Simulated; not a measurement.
One change: `C=COCC` becomes `CC[O][InH2]`.

PBE0-D4/def2-TZVP geometries, multiplicity 1. Each molecule was computed in one conformer, which needn't be the lowest.

Elements past krypton have def2 core potentials.

```tsv
property	`C=COCC`
zero-point energy (PBE0-D4/def2-TZVP) / kJ/mol	298.8
LUMO energy (B3LYP/def2-TZVPP) / eV	0.67
HOMO–LUMO gap (B3LYP/def2-TZVPP) / eV	7.13
HOMO–LUMO gap (PBE0/def2-TZVPP) / eV	7.62
LUMO energy (PBE0/def2-TZVPP) / eV	0.94
size of the dipole moment (PBE/def2-TZVPP) / D	0.99
```

Problem. What does the change do to each property? (Best estimate.)

Solution. Computed: 
```csv
property,`CC[O][InH2]`,shift
zero-point energy (PBE0-D4/def2-TZVP) / kJ/mol,213.9,-84.9
LUMO energy (B3LYP/def2-TZVPP) / eV,-1.74,-2.41
HOMO–LUMO gap (B3LYP/def2-TZVPP) / eV,5.29,-1.84
HOMO–LUMO gap (PBE0/def2-TZVPP) / eV,5.76,-1.86
LUMO energy (PBE0/def2-TZVPP) / eV,-1.46,-2.40
size of the dipole moment (PBE/def2-TZVPP) / D,1.27,0.28
```

With PBE0 the HOMO falls by 0.55 eV and the LUMO falls by 2.40 eV, so the gap narrows by about 1.85 eV. PBE moves the HOMO by -0.39 eV and ωB97M-V by -0.66 eV. The zero-point energy changes by -84.9 kJ/mol with -6 modes. Dipoles are sizes alone; their direction can turn.

B3LYP here is the variant with VWN-RPA as its local correlation; programs differ in this.

Positive LUMOs are unbound, so they and the gaps depend on the basis.

Wall-clock times of runs on species here (11 to 13 atoms): PBE0-D4/def2-TZVPP single point (2 runs), 2.7 to 4.4 s each; B97M-V/def2-TZVPP single point (2 runs), 9.5 to 12 s each; PBE0-D4/def2-TZVP relaxation (2 runs), 18 to 29 s each; PBE0-D4/def2-TZVP vibrational analysis (2 runs), 2.7 to 5.3 min each. They ran on 2 to 4 threads of Arm Neoverse V1 (where recorded). Some hosts were shared, and the program was a development build.
